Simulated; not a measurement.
Removal energies from the darmstadtium ion Ds32+, [Xe] 4f14 5d10, by Delta-SCF beside the eigenvalue of the level emptied. All-electron calculation, Dirac Kohn-Sham, BLYP, spin-unpolarised, spherical densities, finite nucleus; Fermi nuclear charge, rms radius of each element as measured or else 0.836 A^(1/3) + 0.57 fm. Program: a radial shooting solver on a logarithmic mesh with Libxc functionals. Sub-shells are occupied by j as written (lower j first in brackets).

removed from,final configuration,Delta-SCF (eV),-eigenvalue (eV)
5d5/2,"[Xe] 4f14 5d(3/2: 4, 5/2: 5)",1087.1,1067.1
5d3/2,"[Xe] 4f14 5d(3/2: 3, 5/2: 6)",1121.4,1100.8
5p3/2,"[Kr] 4d10 4f14 5s2 5p(1/2: 2, 3/2: 3) 5d10",1278.3,1257.1
5p1/2,"[Kr] 4d10 4f14 5s2 5p(1/2: 1, 3/2: 4) 5d10",1490.6,1466.8

Timing: 5 timed runs behind this took 0.31 to 0.45 s of wall time each (median 0.39 s), on one thread (processor not recorded).
